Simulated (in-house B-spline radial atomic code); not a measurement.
Ionising Hs XI (Hs10+) with different functionals

Computed with a B-spline radial code for spherical atoms: scalar-relativistic (spin-free X2C) Hamiltonian, Fermi nucleus of rms radius 5.96664 fm, spin-polarised at highest spin, spherical fractional occupations for the functionals, the average over the highest-spin determinants for Hartree-Fock. The ionisation energy is the difference of two self-consistent energies, [Rn] 5f12 → [Rn] 5f11, without Breit or QED terms; ε is the level of the shell that loses the electron (its least bound occupied spin orbital). There is no spin-orbit coupling in this Hamiltonian.

Hybrids are left out here: with spherical fractional occupations of an open shell their exact exchange keeps a self-interaction that integer-occupation calculations don't have.

| method | rung | ΔSCF (eV) | -ε(5f) (eV) |
| --- | --- | --- | --- |
| Hartree-Fock | Hartree-Fock | 206.31 | 209.23 |
| LDA VWN5 | LDA | 208.90 | 196.24 |
| LDA PW92 | LDA | 208.89 | 196.23 |
| LDA exchange-only | LDA | 206.55 | 193.93 |
| PBE | GGA | 208.61 | 195.96 |
| PBEsol | GGA | 208.64 | 195.99 |
| BLYP | GGA | 208.21 | 195.57 |
| RPBE | GGA | ? | ? |
| PW91 | GGA | 208.70 | 196.05 |
| BP86 | GGA | 208.71 | 196.06 |
| AM05 | GGA | 208.72 | 196.06 |
| OLYP | GGA | 209.63 | 196.95 |
| TPSS | meta-GGA | 208.52 | 195.89 |
| SCAN | meta-GGA | 208.52 | 195.97 |
| r2SCAN | meta-GGA | 208.95 | 196.42 |
| M06-L | meta-GGA | 209.05 | 196.50 |
| revTPSS | meta-GGA | ? | ? |

**Question.** What does revTPSS give?

**Answer.** ΔSCF 208.56 eV, and -ε(5f) = 195.92 eV.

**Question.** What does RPBE give?

**Answer.** ΔSCF 208.57 eV, and -ε(5f) = 195.92 eV.

**Question.** How do they compare with the NIST value?

**Answer.** NIST lists 206 eV ± 2.4 (tabulated theory, ground level to ground level). Errors run from +0.21 to +3.53 eV; all lie within about twice that uncertainty, so the table can't rank the methods. Hartree-Fock also lacks correlation.

Timing: 17 timed runs behind this took 0.33 to 4.5 s of wall time each (median 0.4 s), on one thread (processor not recorded).
